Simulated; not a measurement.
A nudged elastic band was laid between two geometries of CH6OSi + H2O (12 atoms, charge 0, multiplicity 1).

The calculation used RHF/def2-SVP.

```json
{
  "movable images": "7",
  "climbing image": "from the first iteration",
  "spring": "5.0 eV/Å²",
  "optimiser": "lbfgs",
  "start path": "through a guess of the saddle point",
  "force threshold": "0.05 eV/Å",
  "iteration limit": "60",
  "end points": "relaxed"
}
```

First end point:

```xyz
12
Properties=species:S:1:pos:R:3
Si -0.778 -0.463 1.137
O 0.477 -0.077 0.123
C 1.242 -0.966 -0.638
H -1.124 0.755 1.890
H -1.944 -0.958 0.373
H -0.340 -1.527 2.072
H -0.233 1.616 -0.841
O -0.911 2.239 -1.069
H 2.057 -0.416 -1.104
H 0.644 -1.431 -1.426
H 1.672 -1.755 -0.015
H -0.761 2.983 -0.505
```

Last end point:

```xyz
12
Properties=species:S:1:pos:R:3
Si -1.824 0.306 1.111
O 1.624 0.193 -0.109
C 1.928 -0.861 -0.958
H -1.269 0.855 2.366
H -3.294 0.488 1.127
H -1.491 -1.122 0.979
H 0.795 0.577 -0.356
O -1.176 1.072 -0.217
H 2.042 -0.540 -1.999
H 1.170 -1.653 -0.930
H 2.875 -1.296 -0.639
H -1.380 1.981 -0.375
```

Question: Which bonds break or form, and what moves?

Answer: Bonds broken: Si1–O2, H7–O8. Bonds formed: Si1–O8, O2–H7. CH6OSi + H2O becomes CH4O + H4OSi.

Question: What energy profile does the band end with?

Answer: It did not converge within its limit. The highest image is number 4 of 0 to 8, 1.74 eV above the first end and 1.76 eV above the last; the last end lies 0.01 eV below the first. The band didn't meet its force threshold, so its energies are provisional: the largest band force was still 0.15 eV/Å, and over the last iterations the top stayed at 1.75 eV. The orbitals stay closed-shell, which can raise the energy where a bond breaks towards radicals; this wasn't checked here.

```
image  path coordinate (Å)  energy (eV)  Si1–O2 (Å)  H7–O8 (Å)  Si1–O8 (Å)
    0                 0.00         0.00        1.66       0.95        3.49
    1                 0.55         0.02        1.66       0.95        3.16
    2                 1.10         0.17        1.67       0.95        2.75
    3                 1.64         0.77        1.72       0.98        2.25
    4                 2.16         1.74        1.82       1.29        1.96
    5                 3.17         0.95        2.47       1.77        1.71
    6                 4.16         0.15        3.10       1.94        1.67
    7                 5.12         0.01        3.36       1.99        1.67
    8                 6.07        -0.01        3.66       2.04        1.66
```

The band took 60 iterations and about 12 core-minutes.

Time of the run: 6.1 min on 2 threads of Arm Neoverse V1, on a shared host, peak memory 0.2 GiB.
